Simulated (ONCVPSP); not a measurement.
**actinium: ONCV pseudisation with PBEsol, scalar-relativistic reference atom.**

Ac, optimised norm-conserving Vanderbilt (ONCV), made with ONCVPSP 4.0.1 (PBEsol, scalar-relativistic). Core [Xe] 4f14 5d10, reference 6s2 6p6 6d1 7s2. Waves: 6s+7s: rc 2.30 bohr, ncon 4, nbas 7, qcut 6 1/bohr, 2 projectors; 6p: rc 3.05 bohr, ncon 3, nbas 6, qcut 5 1/bohr, 3 projectors, debl 1.5 Ha; 6d: rc 3.65 bohr, ncon 4, nbas 9, qcut 4.6 1/bohr, 2 projectors, debl 3.2 Ha; f scattering state at 0.39 Ha: rc 3.40 bohr, ncon 4, nbas 8, qcut 3.3 1/bohr, 1 projector. Local part: polynomial inside 2.20 bohr (lpopt 2, dvloc0 0 Ha). Core correction: Teter function, parameters optimised by the program.

Q: Does the generator finish with these settings?

A: No. ONCVPSP 4.0.1 stopped with "ERROR pspot: first pseudo wave function has node, program will stop": the optimised pseudo-wave of the first projector has a node, so the radial equation cannot be inverted for a potential. It happened in the s channel.

The ONCVPSP run behind this lasted 0.29 s of wall time on one thread (processor not recorded).
